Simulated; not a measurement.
# A geometry optimisation of CH3CuGeSi with r2SCAN-D4/def2-SVP

The starting geometry of this gas-phase singlet was optimised with GFN2-xTB.

```xyz
7

C     1.7027   -0.8366    0.6837
Cu   -1.2101    1.3925   -0.3918
Ge    3.1351   -1.5734   -0.1935
Si    0.6858    0.1528   -0.5238
H    -2.5089    2.2406   -0.2979
H     1.3888   -0.8873    1.7180
H     1.6017   -0.1587   -1.7250
```

Question: Predict what it relaxes into with r2SCAN-D4/def2-SVP.

Answer: New bonds form, giving a structure with H7 bridging Ge3 and Si4, given below by its coordinates. Contacts that close: Ge3–Si4 (3.01 → 2.61 Å), Ge3–H7 (2.59 → 1.81 Å).

The energy falls by 0.55 eV over 27 steps:

```json
{"step": "1", "E − E(last) (eV)": "0.549"}
{"step": "4", "E − E(last) (eV)": "0.090"}
{"step": "7", "E − E(last) (eV)": "0.019"}
{"step": "10", "E − E(last) (eV)": "0.006"}
{"step": "13", "E − E(last) (eV)": "0.004"}
{"step": "15", "E − E(last) (eV)": "0.003"}
{"step": "18", "E − E(last) (eV)": "0.001"}
{"step": "21", "E − E(last) (eV)": "0.000"}
{"step": "24", "E − E(last) (eV)": "0.000"}
{"step": "27", "E − E(last) (eV)": "0.000"}
```

Final geometry (Å):

| atom | x (Å) | y (Å) | z (Å) |
| --- | --- | --- | --- |
| C | 1.6671 | -0.8477 | 0.8250 |
| Cu | -1.0276 | 1.5671 | -0.4719 |
| Ge | 2.5850 | -1.4205 | -0.7019 |
| Si | 0.7849 | 0.3713 | -0.1004 |
| H | -2.4985 | 1.9384 | -0.6803 |
| H | 1.6768 | -1.1738 | 1.8667 |
| H | 1.6074 | -0.1048 | -1.4674 |

The end wasn't checked by frequencies. Run with an electronic-structure code, 49 s on 2 threads of Intel(R) Xeon(R) 6975P-C (Granite Rapids), with other jobs on the host.
